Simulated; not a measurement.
Species: Bh IV. Configuration: [Rn] 5f14 6d3 7s1 (not the ground configuration).

All-electron calculation, Dirac Kohn-Sham, XLYP, spin-unpolarised, spherical densities, finite nucleus; open shells fill j = l - 1/2 first; Fermi nuclear charge, rms radius 5.97 fm (estimated from 0.836 A^(1/3) + 0.57 fm). Program: a radial shooting solver on a logarithmic mesh with Libxc functionals.

Energy parts (eV):
| part | energy |
|---|---|
| total | -1137280.37 |
| kinetic | 1547496.72 |
| electron-nucleus | -3076184.97 |
| Hartree | 408911.41 |
| exchange-correlation | -17503.53 |

Orbitals (lengths in bohr, moments of r in powers of bohr):
orbital  occ.  eigenvalue (eV)   <1/r>
1s1/2       2        -169298.1   166.2
2s1/2       2        -33667.80   43.79
2p1/2       2        -32728.53   44.12
2p3/2       4        -24335.53   27.22
3s1/2       2        -8917.702   15.53
3p1/2       2        -8465.825   15.52
3p3/2       4        -6458.090   11.02
3d3/2       4        -5749.054   10.92
3d5/2       6        -5386.649   10.19
4s1/2       2        -2494.733   6.638
4p1/2       2        -2277.540   6.549
4p3/2       4        -1716.345   5.014
4d3/2       4        -1376.485   4.846
4d5/2       6        -1281.602   4.584
4f5/2       6        -834.3084   4.363
4f7/2       8        -806.9576   4.265
5s1/2       2        -633.6274   3.049
5p1/2       2        -539.4337   2.942
5p3/2       4        -385.0583   2.346
5d3/2       4        -247.5966   2.135
5d5/2       6        -225.2394   2.027
6s1/2       2        -126.6047   1.308
6p1/2       2         -95.4170   1.192
5f5/2       6         -67.8007   1.598
6p3/2       4         -67.3407  0.9398
5f7/2       8         -63.7038   1.554
6d3/2       3         -33.0440  0.6937
7s1/2       1         -31.8547  0.5167
6d5/2       0         -30.8648  0.6532

The highest occupied level is 7s1/2 at -31.855 eV. The density falls to 0.001 e/bohr^3 at r = 3.81 bohr.

The run behind this took 0.23 s of wall time on one thread (processor not recorded).
